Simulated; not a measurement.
Ionisation ladder of samarium, from Sm22+ to Sm43+. Each ion is in the ground configuration listed by NIST, and IE = E(next ion) - E(this ion). Calculated with a radial shooting solver on a logarithmic mesh with Libxc functionals: scalar-relativistic Kohn-Sham, BLYP, spin-polarised, spherical densities, finite nucleus; open shells are filled with parallel spins first (spin-orbit coupling, left out, can overturn this in heavy ions); Fermi nuclear charge, rms radius 5.0819 fm.

species,configuration,E (hartree),"IE, Delta-SCF (eV)",-e(HOMO) (eV),HOMO,<r> HOMO (bohr),"IE, NIST (eV)",kind,error (eV)
Sm22+,[Kr] 4d4,-10222.5250,702.79,683.83,4d up,0.577,702,theory,+0.8
Sm23+,[Kr] 4d3,-10196.6981,741.52,722.33,4d up,0.571,742,theory,-0.5
Sm24+,[Kr] 4d2,-10169.4480,780.69,761.30,4d up,0.565,782,theory,-1.3
Sm25+,[Kr] 4d1,-10140.7582,820.24,800.68,4d up,0.559,822,theory,-1.8
Sm26+,[Kr],-10110.6150,988.02,968.34,4p,0.545,976,theory,+12.0
Sm27+,[Ar] 3d10 4s2 4p5,-10074.3058,1028.2,1008.6,4p down,0.541,1016,theory,+12.2
Sm28+,[Ar] 3d10 4s2 4p4,-10036.5191,1068.3,1048.7,4p down,0.537,1060,theory,+8.3
Sm29+,[Ar] 3d10 4s2 4p3,-9997.2611,1120.2,1099.7,4p up,0.532,1103,theory,+17.2
Sm30+,[Ar] 3d10 4s2 4p2,-9956.0955,1162.0,1141.6,4p up,0.528,1180,theory,-18.0
Sm31+,[Ar] 3d10 4s2 4p1,-9913.3927,1203.4,1183.3,4p up,0.525,1226,theory,-22.6
Sm32+,[Ar] 3d10 4s2,-9869.1684,1340.6,1320.7,4s,0.510,1332,theory,+8.6
Sm33+,[Ar] 3d10 4s1,-9819.9014,1388.4,1367.8,4s up,0.506,1381.6,semi-emp.,+6.8
Sm34+,[Ar] 3d10,-9768.8802,2382.1,2334.2,3d,0.224,2371,theory,+11.1
Sm35+,[Ar] 3d9,-9681.3408,2480.5,2432.1,3d down,0.221,2466,theory,+14.5
Sm36+,[Ar] 3d8,-9590.1835,2580.1,2531.1,3d down,0.219,2569,theory,+11.1
Sm37+,[Ar] 3d7,-9495.3668,2680.7,2631.3,3d down,0.217,2676,theory,+4.7
Sm38+,[Ar] 3d6,-9396.8530,2782.2,2732.3,3d down,0.215,2782,theory,+0.2
Sm39+,[Ar] 3d5,-9294.6101,2914.2,2862.3,3d up,0.212,2887,theory,+27.2
Sm40+,[Ar] 3d4,-9187.5157,3020.7,2968.3,3d up,0.211,3028,theory,-7.3
Sm41+,[Ar] 3d3,-9076.5056,3128.4,3075.5,3d up,0.209,3137,theory,-8.6
Sm42+,[Ar] 3d2,-8961.5407,3236.9,3183.6,3d up,0.207,3253,theory,-16.1
Sm43+,[Ar] 3d1,-8842.5865,3346.2,3292.6,3d up,0.205,3363,theory,-16.8

Reference values: NIST Atomic Spectra Database (exp. = measured, semi-emp. = semi-empirical, theory = theoretical value adopted there). The ionisation energy per charge of the ion left behind rises most, in proportion, at Sm34+ ([Ar] 3d10), from 40.834 to 68.059 eV. Open shells are spherical and high-spin; term and fine-structure splittings are not resolved. Spin-orbit splitting is averaged out at the scalar-relativistic level.

Run times: 23 timed runs behind this took 0.11 to 0.2 s of wall time each (median 0.16 s), on one thread (processor not recorded).
